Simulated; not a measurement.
Task: All-electron atom: Rn in [Rn] (the NIST ground configuration). Method: Dirac Kohn-Sham, Slater X-alpha with alpha = 0.927, spin-unpolarised, spherical densities, finite nucleus; Fermi nuclear charge, rms radius 5.6915 fm; computed with a radial shooting solver on a logarithmic mesh with Libxc functionals.

Spin-orbit splittings of the eigenvalues, e(l+1/2) - e(l-1/2), with zeta = 2 splitting/(2l+1) and mean radii in bohr:

shell  occ.  splitting (eV)  zeta (eV)  <r> j=l-1/2  <r> j=l+1/2
2p        6            2772       1848      0.05088      0.06030
3p        6           628.6      419.1       0.1527       0.1697
3d       10           132.2      52.89       0.1468       0.1520
4p        6           158.9      105.9       0.3543       0.3893
4d       10           29.81      11.93       0.3893       0.4002
4f       14               ?          ?       0.3990       0.4046
5p        6           33.81      22.54       0.8020       0.8850
5d       10           4.667      1.867        1.037        1.070
6p        6           3.990      2.660        2.146        2.469

Estimate the 4f splitting.

Result: 7.308 eV (zeta = 2.088 eV).

Time and hardware: the run behind this took 0.21 s (wall time) on one thread (processor not recorded).
